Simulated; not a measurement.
Ionisation ladder of lithium, from Li to Li2+. Each ion is in the ground configuration listed by NIST, and IE = E(next ion) - E(this ion), with E = 0 for the bare nucleus. Calculated with a radial shooting solver on a logarithmic mesh with Libxc functionals: Dirac Kohn-Sham, exchange-only PBE, spin-unpolarised, spherical densities, finite nucleus; Fermi nuclear charge, rms radius 2.444 fm.

| species | configuration | E (hartree) | IE, Delta-SCF (eV) | -e(HOMO) (eV) | HOMO | <r> HOMO (bohr) | IE, NIST (eV) | kind | error (eV) |
|---|---|---|---|---|---|---|---|---|---|
| Li | [He] 2s1 | -7.39592 | 4.964 | 2.404 | 2s1/2 | 4.02 | 5.392 | exp. | -0.428 |
| Li+ | [He] | -7.21349 | 78.506 | 59.587 | 1s1/2 | 0.580 | 75.640 | theory | +2.865 |
| Li2+ | 1s1 | -4.32847 | 117.78 | 98.256 | 1s1/2 | 0.516 | 122.45 | theory | -4.7 |

Reference values: NIST Atomic Spectra Database (exp. = measured, semi-emp. = semi-empirical, theory = theoretical value adopted there). The ionisation energy per charge of the ion left behind rises most, in proportion, at Li+ ([He]), from 4.964 to 39.253 eV. Spin polarisation and multiplet splitting are left out, so open shells lie too high by an amount that depends on their filling.

Beside tabulated values, note that spin-unpolarised runs miss the spin-polarisation part of the exchange energy of open shells.

Run times: 3 timed runs behind this took 0.02 to 0.04 s of wall time each, on one thread (processor not recorded).
